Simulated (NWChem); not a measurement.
|  | SMILES | formula | geometry optimised at |
|---|---|---|---|
| A | [F][Pb][I] | PbIF, singlet | PBE0/def2-SVP |
| B | [OH][Pb][OH] | PbH2O2, singlet | PBE0/def2-SVP |
| C | C(C=C=C)Cl | C4H5Cl | B3LYP/6-31G* (spherical d) |
| D | [SiH3][C@@H](C)O | C2H8OSi | PBE0/def2-SVP |

### Question
Rank by dipole moment, lowest first, as NWChem gives it at LC-BLYP (range parameter 0.33 per bohr)/def2-SVP; def2 core potentials past Kr. Flexible species stand in one conformer each, which need not be the lowest.

### Answer
D (1.20 D), C (2.00 D), B (3.31 D), A (4.41 D)
